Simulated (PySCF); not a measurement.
Task: Give a PBE0-D3(BJ)/def2-SVP geometry of [RuCp(CO)2(CS)]+, `[O+]#[C-]->[Ru+2]1234(<-[C-]#[O+])(<-[C-]#[S+])<-[cH]5[cH]->1[cH]->2[cH-]->3[cH]->45`. (Charge +1 and singlet state.)

Result: 
```
atom  x, y, z in Å
Ru1    0.0130    0.1234   -0.6049
C2     0.7470   -1.1389    1.0887
C3    -0.6796   -1.1693    1.0972
C4    -1.1568    0.1543    1.3044
C5    -0.0124    1.0110    1.4731
C6     1.1507    0.2159    1.3456
H7     1.4083   -1.9976    0.9799
H8    -1.2999   -2.0535    0.9491
H9    -2.2012    0.4557    1.3804
H10   -0.0384    2.0807    1.6810
H11    2.1786    0.5706    1.4276
C12    1.5836    0.3199   -1.6700
O13    2.5350    0.4343   -2.2742
C14   -0.8268    1.6083   -1.4590
O15   -1.3392    2.4976   -1.9384
C16   -0.7326   -1.0602   -1.8712
S17   -1.3575   -2.0526   -2.8492
```

Orientation and origin are arbitrary. Atoms count from 1 in this order. Ru1 (ruthenium bonded to 8 C) has angles from 36.5° to 157.4°. The C–C distances run from 1.415 Å (C5–C6) to 1.439 Å (C4–C5), a spread of 0.024 Å. The 8 C–Ru bonds span 1.887 Å (Ru1–C16) to 2.260 Å (Ru1–C6), a spread of 0.373 Å.

Bonds between heavy atoms (Å): Ru1–C2 2.236, Ru1–C3 2.247, Ru1–C4 2.239, Ru1–C5 2.260, Ru1–C6 2.260, Ru1–C12 1.908, Ru1–C14 1.908, Ru1–C16 1.887, C2–C3 1.427, C2–C6 1.437, C3–C4 1.422, C4–C5 1.439, C5–C6 1.415, C12–O13 1.133, C14–O15 1.133, C16–S17 1.527.

Computed with PBE0-D3(BJ)/def2-SVP geometry optimisation, gas phase, def2 core potentials past Kr in PySCF 2.14.0.

Point group: near Cs, missed by 0.32 Å at most; the miss may be what the optimiser left on a soft mode. PBE0-D3(BJ)/def2-SVP frequencies: not computed here. Torsions: Ru1–C2–C3–Ru1 0°, Ru1–C2–C6–Ru1 0°, Ru1–C3–C4–Ru1 0°, Ru1–C4–C5–Ru1 0°, Ru1–C5–C6–Ru1 0°.

Cost: the PBE0-D3(BJ)/def2-SVP geometry optimisation behind this (17 atoms in its input) needed 12 min of wall time on one thread of Arm Neoverse V1, with a peak memory of 1.1 GiB. The host was shared with other jobs.
